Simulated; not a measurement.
Reaction (substitution at a C–Si bond): `O[SiH](O)C[SiH2]Cl` + NH₃ → `NC[SiH2]Cl` + `O[SiH2]O`

Computed with an electronic-structure code on PBE0-D4/def2-TZVP structures; ΔE is electronic, products minus reactants. CCSD(T)/CBS adds triple-zeta CCSD(T) − MP2 to the extrapolated MP2 energy (def2 sets, frozen cores). This one scheme is used for every species. Functionals use def2-TZVPP. B3LYP here is the variant with VWN-RPA as its local correlation; programs differ in this. Each species was taken in one conformer, which may not be the lowest.

`O[SiH](O)C[SiH2]Cl`:

Cartesian coordinates in Å:
```
O -0.950 0.033 -1.756
Si -1.203 -0.535 -0.233
O -0.719 -2.086 -0.029
C -0.247 0.644 0.845
Si 1.521 0.919 0.353
Cl 2.466 -0.915 0.100
H -1.357 -0.438 -2.484
H -2.649 -0.560 0.090
H 0.230 -2.240 -0.064
H -0.741 1.623 0.818
H -0.282 0.288 1.880
H 1.640 1.647 -0.928
H 2.291 1.621 1.409
```

NH₃:

Z-matrix (Å, degrees):
```
N
H 1 1.013
H 1 1.013 2 107.1
H 1 1.013 2 107.1 3 -114.5
```

`NC[SiH2]Cl`:

Cartesian coordinates in Å:
```
N -0.599 0.805 1.130
C -0.684 0.229 -0.203
Si 0.739 -0.949 -0.499
Cl 2.504 0.094 -0.243
H -1.363 1.445 1.303
H 0.262 1.326 1.241
H -0.727 0.956 -1.031
H -1.596 -0.378 -0.277
H 0.719 -1.460 -1.892
H 0.744 -2.068 0.470
```

`O[SiH2]O`:

Z-matrix (Å, degrees):
```
Si
O 1 1.642
O 1 1.642 2 113.5
H 1 1.481 2 111.5 3 116.9
H 1 1.481 2 103.8 3 -121.2
H 2 0.958 1 117.7 3 -66.0
H 3 0.958 1 117.7 2 -66.0
```

```
          level  ΔE (kJ/mol)
         PBE-D4        117.4
        PBE0-D4        119.6
       B3LYP-D4        116.8
         r2SCAN        120.8
          B3LYP        104.3
CCSD/def2-TZVPP        115.8
 MP2/def2-QZVPP        125.0
   HF/CBS(def2)         99.1
```

Question: What does CCSD(T)/CBS give? (Best estimate.)

Answer: the program gave: +121.0 kJ/mol. The listed levels differ from it by -3.6, -1.4, -4.2, -0.2, -16.7, -5.2, 4.0, -21.9 kJ/mol.

Largest T1 diagnostic among the species: 0.011.

The D4 term adds +12.6 kJ/mol with B3LYP and +7.2 kJ/mol with PBE0; it sums over pairs of atoms, weighted by their polarisabilities, and B3LYP, whose exchange is more repulsive, gets the larger term. In def2-TZVPP, CCSD(T) changes the Hartree–Fock value by +19.0 kJ/mol (the triples alone add +2.8 kJ/mol) and MP2 changes it by +24.2 kJ/mol.

CCSD(T)/CBS has its own doubt, a few kJ/mol and more with outer-core shells, so smaller differences from it don't rank the levels.

Wall-clock times of runs on species here (4 to 13 atoms): PBE0-D4/def2-TZVPP single point (4 runs), 0.46 to 2.9 s each on 2 to 4 threads, plus one NVIDIA H100 GPU for one of the runs; B3LYP-D4/def2-TZVPP single point (4 runs), 0.83 to 4.2 s each on 2 to 4 threads, plus one NVIDIA H100 GPU for one of the runs; CCSD(T)/def2-QZVPP single point, 10 s on 2 threads; PBE0-D4/def2-TZVP vibrational analysis (3 runs), 7.5 s to 2 min each on 2 to 4 threads. They ran on various AMD EPYC, Arm Neoverse and Intel Xeon processors. The hosts and some GPUs were shared, and the program was a development build.
